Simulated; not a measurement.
The gradient vanishes at this geometry of [SnH2F]− (point group Cs).

```xyz
4

Sn     0.0116     0.0201     0.7786
H      1.5486     0.0834    -0.2175
H     -0.7020     1.3828    -0.2175
F     -0.8581    -1.4864    -0.3436
```
Charge -1, spin multiplicity 1.

Task: Is this stationary point a minimum or a saddle point for PBE/def2-TZVPD with def2 ECPs, restricted as run? Give the evidence from the Hessian.

Result: Minimum. Vibrational wavenumbers (cm⁻¹): 427, 508, 540, 716, 1464, 1468.
